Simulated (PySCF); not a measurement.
## Ionisation energy of Ds⁸⁵⁺ by level of theory

Ds⁸⁵⁺ [Ar] 3d7 [3d3/2^4 3d5/2^3, M_J = 9/2] → Ds⁸⁶⁺ [Ar] 3d6 [3d3/2^4 3d5/2^2, M_J = 4], as a difference of total energies. All numbers are calculated (PySCF 2.14, the two-component X2C-1e Hamiltonian, in an even-tempered Gaussian basis (14 s from 37 bohr⁻², ratio 2.8; 13 p from 48 bohr⁻², ratio 2.8; 8 d from 48 bohr⁻², ratio 2.8; 3 f from 160 bohr⁻², ratio 3)). Correlated levels: [Ne] frozen; the 58 highest virtual spinors dropped. "Screened" scales the spin-orbit matrix elements by Boettger's factors to mimic the two-electron term; Breit and QED terms are absent.

| method | ionisation energy (eV) |
| --- | --- |
| GHF (spin-free) | 12550.9 |
| GMP2 (spin-free) | 12552.0 |
| GHF (screened spin-orbit) | 12381.9 |
| GMP2 (screened spin-orbit) | 12382.1 |

Breit and QED terms and the two-electron picture change are absent.

The spin-free rows relax to the high-spin LS determinant and lack the spin-orbit shift.

The labels give the starting determinants; with spin-orbit coupling the two ends relaxed to ⟨J²⟩ = 24.75, ⟨L²⟩ = 17.15, ⟨S²⟩ = 2.68 and ⟨J²⟩ = 20.00, ⟨L²⟩ = 14.46, ⟨S²⟩ = 2.90.

For comparison: 12380 ± 220 eV (theoretical estimate listed by NIST; NIST Atomic Spectra Database, ionization energies).
